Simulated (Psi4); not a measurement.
MP2, SCS-MP2 and SOS-MP2 from spin components

System: CH6BClO2Si (SMILES OB(O)C[SiH2]Cl), singlet, geometry from GFN2-xTB. Level: MP2/STO-3G run with Psi4. Sums are taken with unrounded values, so a last digit can differ.

The Psi4 input:
```
memory 2 GB

molecule mol {
0 1
Si    0.912464   -0.398076    0.239365
Cl    2.615868    0.428650   -0.473733
C    -0.567090    0.598513   -0.408196
B    -1.941439   -0.018756    0.130387
O    -2.600978   -0.996397   -0.530098
O    -2.490782    0.360148    1.305831
H     0.985008   -0.353727    1.700067
H     0.868972   -1.782166   -0.233162
H    -0.539476    0.602646   -1.499447
H    -0.455303    1.638852   -0.097060
H    -2.224275   -1.276181   -1.361952
H    -2.035372    1.049271    1.785283
}

set {
  basis sto-3g
  reference rhf
  freeze_core true
}

energy('mp2')
print_variables()
```

It gave an SCF energy of -953.323845 Eh, a same-spin correlation energy of -0.031534 Eh and an opposite-spin one of -0.175126 Eh.

Problem. Work out the MP2, SCS-MP2 (6/5 and 1/3) and SOS-MP2 (1.3 and 0) correlation and total energies.

Solution. MP2: -0.175126 + (-0.031534) = -0.206661 Eh, total -953.530506 Eh, as the program printed. SCS-MP2: 1.2 × (-0.175126) + (-0.031534)/3 = -0.220663 Eh, total -953.544508 Eh. SOS-MP2: 1.3 × (-0.175126) = -0.227664 Eh, total -953.551510 Eh. Opposite spins carry 85 % of the MP2 correlation; same-spin pairs are already kept apart by exchange.
